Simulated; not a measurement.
All-electron atom: Th XLIX in [Ar] 3d10 4s1.75 4p6 4d6 4f0.25 (fractional occupations, a model configuration). All-electron calculation, Dirac Kohn-Sham, LDA (Slater exchange, Perdew-Wang correlation), spin-unpolarised, spherical densities, finite nucleus; open shells fill j = l - 1/2 first; Fermi nuclear charge, rms radius 5.7848 fm. Program: a radial shooting solver on a logarithmic mesh with Libxc functionals.

Unscreened Slater integrals over Kohn-Sham orbitals (eV). Large and small components are both included. Empty in this configuration: 4f7/2.

F0(4f5/2,4f5/2): 83.506
F2(4f5/2,4f5/2): 45.092
F4(4f5/2,4f5/2): 29.664
F0(4f5/2,4d5/2): 78.209
F2(4f5/2,4d5/2): 38.594
F4(4f5/2,4d5/2): 24.938
G1(4f5/2,4d5/2): 37.263
G3(4f5/2,4d5/2): 26.322
G5(4f5/2,4d5/2): 19.531
F0(4f5/2,4d3/2): 79.214
F2(4f5/2,4d3/2): 39.332
G1(4f5/2,4d3/2): 39.218
G3(4f5/2,4d3/2): 27.472
F0(4f5/2,4p3/2): 77.380
F2(4f5/2,4p3/2): 38.332
G2(4f5/2,4p3/2): 28.297
G4(4f5/2,4p3/2): 21.229
F0(4f5/2,4f7/2): 83.063
F2(4f5/2,4f7/2): 44.930
F4(4f5/2,4f7/2): 29.577
G2(4f5/2,4f7/2): 44.420
G4(4f5/2,4f7/2): 29.256
G6(4f5/2,4f7/2): 21.497
F0(4d5/2,4d5/2): 75.275
F2(4d5/2,4d5/2): 38.192
F4(4d5/2,4d5/2): 26.024
F0(4d5/2,4d3/2): 76.123
F2(4d5/2,4d3/2): 38.516
G2(4d5/2,4d3/2): 38.198
G4(4d5/2,4d3/2): 26.042
F0(4d5/2,4p3/2): 74.502
F2(4d5/2,4p3/2): 37.874
G1(4d5/2,4p3/2): 46.431
G3(4d5/2,4p3/2): 29.914
F0(4d5/2,4f7/2): 77.854
F2(4d5/2,4f7/2): 38.636
F4(4d5/2,4f7/2): 25.039
G1(4d5/2,4f7/2): 37.718
G3(4d5/2,4f7/2): 26.638
G5(4d5/2,4f7/2): 19.765
F0(4d3/2,4d3/2): 77.015
F2(4d3/2,4d3/2): 38.920
F0(4d3/2,4p3/2): 75.306
F2(4d3/2,4p3/2): 38.090
G1(4d3/2,4p3/2): 45.914
G3(4d3/2,4p3/2): 29.694
F0(4d3/2,4f7/2): 78.842
F2(4d3/2,4f7/2): 39.356
G3(4d3/2,4f7/2): 27.462
G5(4d3/2,4f7/2): 20.301
F0(4p3/2,4p3/2): 74.003
F2(4p3/2,4p3/2): 38.251
F0(4p3/2,4f7/2): 77.045
F2(4p3/2,4f7/2): 38.399
G2(4p3/2,4f7/2): 28.629
G4(4p3/2,4f7/2): 21.461
F0(4f7/2,4f7/2): 82.631
F2(4f7/2,4f7/2): 44.783
F4(4f7/2,4f7/2): 29.502
F6(4f7/2,4f7/2): 21.680

Time and hardware: the run behind this took 0.1 s (wall time) on one thread (processor not recorded).
